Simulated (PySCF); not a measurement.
This PySCF input asks for the NMR shieldings of `CCCB1SC[C@H](F)S1`, C₅H₁₀BFS₂; the geometry comes from GFN2-xTB.

```python
import basis_set_exchange as bse
import numpy as np
from pyscf import gto, dft
from pyscf.prop import nmr

atoms = """
C     2.443610    0.945606   -0.599284
C     2.173625   -0.550538   -0.692959
C     1.213862   -1.026316    0.407922
B    -0.266653   -0.488726    0.287526
S    -1.311085   -0.244073    1.724903
C    -2.870250   -0.002413    0.805064
C    -2.591331    0.598710   -0.559719
F    -3.638971    0.342348   -1.392288
S    -1.043774   -0.107802   -1.280141
H     3.135602    1.257626   -1.377508
H     1.519905    1.507362   -0.717661
H     2.876238    1.194686    0.367354
H     1.740159   -0.780308   -1.668654
H     3.118205   -1.091743   -0.607212
H     1.181024   -2.121297    0.377661
H     1.640593   -0.775034    1.382843
H    -3.343996   -0.978632    0.680361
H    -3.518610    0.641565    1.397534
H    -2.467958    1.688229   -0.528040
"""
names = dict.fromkeys(["C", "B", "S", "F", "H"], "pcSseg-1")
basis = {el: gto.basis.parse(bse.get_basis(n, elements=[el], fmt="nwchem")) for el, n in names.items()}
mol = gto.M(atom=atoms, basis=basis, charge=0, verbose=0)
mf = dft.RKS(mol, xc="PBE0")
mf.grids.level = 2
mf.grids.alignment = dft.numint.BLKSIZE   # the property module wants whole blocks of grid points
mf.conv_tol = 1e-9
mf.kernel()

calc = nmr.RKS(mf)   # GIAO
C = mf.mo_coeff
Co = C[:, mf.mo_occ > 0]
resp = mf.gen_response(singlet=True, hermi=2)
def vind(x):   # induced exchange potential for any number of trial vectors
    d = np.einsum("pi,xij,qj->xpq", C, 2 * x.reshape(-1, C.shape[1], Co.shape[1]), Co, optimize=True)
    return np.einsum("xpq,pi,qj->xij", resp(d - d.transpose(0, 2, 1)), C, Co, optimize=True).ravel()
mo1, _ = nmr.rhf.solve_mo1(calc, with_cphf=vind)
sigma = calc.kernel(mo1)
for i, s in enumerate(sigma):   # ppm
    print("%2d %-2s %9.2f" % (i, mol.atom_pure_symbol(i), np.trace(s) / 3))
```

**Question.** What does it print?

**Answer.** 
```
 0 C     169.25
 1 C     161.20
 2 C     160.66
 3 B      31.87
 4 S     445.52
 5 C     141.75
 6 C      73.17
 7 F     359.17
 8 S     383.72
 9 H      30.59
10 H      30.58
11 H      31.09
12 H      30.11
13 H      30.02
14 H      30.10
15 H      30.36
16 H      28.27
17 H      28.37
18 H      24.88
```

These numbers come from an equivalent density-fitted implementation of the same equations, which agrees with the script to about 0.01 ppm for H and up to a few tenths of a ppm for heavy atoms, so last digits may differ.

Size and cost of the density-fitted run: 217 basis functions, 52 s wall time on 1 thread of an Arm Neoverse V2, shared host; peak memory 1 GiB.
